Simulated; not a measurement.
Values are calculated unless marked as measured or tabulated.
Species: Es47+. Configuration: [Kr] 4d10 4f6.

Code: a radial shooting solver on a logarithmic mesh with Libxc functionals. Model: non-relativistic Kohn-Sham, LDA (Slater exchange, Perdew-Wang correlation), spin-unpolarised, spherical densities, point nucleus; relativity is left out, which matters for an element this heavy.

Energy parts (hartree):
| part | energy |
|---|---|
| total | -29152.3405 |
| kinetic | 29147.2477 |
| electron-nucleus | -65001.8690 |
| Hartree | 7095.9483 |
| exchange-correlation | -393.6674 |

Orbitals (lengths in bohr, moments of r in powers of bohr; r(90%) holds 90 % of the orbital's charge):
| orbital | occ. | eigenvalue (hartree) | r(90%) |
|---|---|---|---|
| 1s | 2 | -4372.250 | 0.0271 |
| 2s | 2 | -831.6243 | 0.0975 |
| 2p | 6 | -809.1171 | 0.0865 |
| 3s | 2 | -268.5716 | 0.228 |
| 3p | 6 | -257.5395 | 0.220 |
| 3d | 10 | -236.9670 | 0.196 |
| 4s | 2 | -117.3367 | 0.446 |
| 4p | 6 | -112.1196 | 0.445 |
| 4d | 10 | -102.5232 | 0.438 |
| 4f | 6 | -89.79875 | 0.409 |
| 5s | 0 | -65.53266 | 0.758 |
| 5p | 0 | -63.01379 | 0.766 |

The highest occupied level is 4f at -2443.5 eV. Summed over all electrons, <r^2> = 2.857 bohr^2, which gives a Langevin (diamagnetic) susceptibility term of -2.26 x 10^-6 cm^3/mol.

Cost: the run behind this needed 0.08 s of wall time on one thread (processor not recorded).
